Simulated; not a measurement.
Values are calculated unless marked as measured or tabulated.
Ionisation of the californium ion Cf+, [Rn] 5f10 7s1, to [Rn] 5f10 as the strength of local exchange is varied. Level of theory: Dirac Kohn-Sham, Slater X-alpha exchange (alpha = 2/3 is LDA exchange), no correlation, spin-unpolarised, spherical densities, point nucleus; open shells are shared between the two j in proportion to 2j + 1 (a radial shooting solver on a logarithmic mesh with Libxc functionals).

\begin{tabular}{lrrrrr}
alpha & E(Cf+) (hartree) & exchange (hartree) & IE (eV) & -e of the level emptied (eV) & <r> of it (bohr) \\ \hline
0.667 & -33082.4132 & -512.9345 & 11.678 & 8.743 (7s1/2) & 3.609 \\
0.675 & -33088.5660 & -519.1891 & 11.721 & 8.786 (7s1/2) & 3.603 \\
0.692 & -33101.6446 & -532.4881 & 11.814 & 8.878 (7s1/2) & 3.590 \\
1.016 & -33351.9524 & -788.0210 & 13.669 & 10.750 (7s1/2) & 3.351 \\
1.022 & -33356.6064 & -792.7901 & 13.705 & 10.787 (7s1/2) & 3.347 \\
\end{tabular}

NIST Atomic Spectra Database: 12.0 +/- 0.4 eV (semi-empirical). The Delta-SCF value meets it near alpha = 0.72. Spin polarisation and multiplet splitting are left out, so open shells lie too high by an amount that depends on their filling. Sharing an open shell by 2j + 1 raises it above the true ground level by a part of the spin-orbit splitting, which enters the differences from NIST.

Beside tabulated values, note that spin-unpolarised runs miss the spin-polarisation part of the exchange energy of open shells.

Timing: 10 timed runs behind this took 0.27 to 0.48 s of wall time each (median 0.3 s), on one thread (processor not recorded).
